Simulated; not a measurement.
The numbers below are computed, except where a source is named.
Valence configurations of neutral curium (all share [Rn]). Level of theory: Dirac Kohn-Sham, PBE, spin-unpolarised, spherical densities, finite nucleus; open shells are shared between the two j in proportion to 2j + 1; Fermi nuclear charge, rms radius 5.8153 fm (a radial shooting solver on a logarithmic mesh with Libxc functionals). Order these by energy: 5f7 6d2 7s1; 5f7 6d1 7s1.5 7p0.5; 5f7 6d1 7s1 7p1; 5f8 7s2; 5f6.5 6d1.5 7s2; 5f7 6d1 7s2; 5f6 6d1 7s2 7p1; 5f6 6d2 7s2; 5f7 6d1.5 7s1.5; 5f5.5 6d2 7s2 7p0.5.

Answer. From the lowest, in eV above it: 5f8 7s2 0.000; 5f7 6d1 7s2 3.231; 5f7 6d1.5 7s1.5 4.488; 5f7 6d1 7s1.5 7p0.5 4.926; 5f7 6d2 7s1 5.773; 5f6.5 6d1.5 7s2 5.886; 5f7 6d1 7s1 7p1 6.683; 5f6 6d2 7s2 9.263; 5f6 6d1 7s2 7p1 11.380; 5f5.5 6d2 7s2 7p0.5 14.519. NIST lists [Rn] 5f7 6d1 7s2 as the ground configuration; this level of theory puts 5f8 7s2 lower, by 3.231 eV. The energies are those of spherical spin-averaged densities, not of single terms.

Cost: 10 timed runs behind this took 0.28 to 0.31 s of wall time each (median 0.29 s), on one thread (processor not recorded).
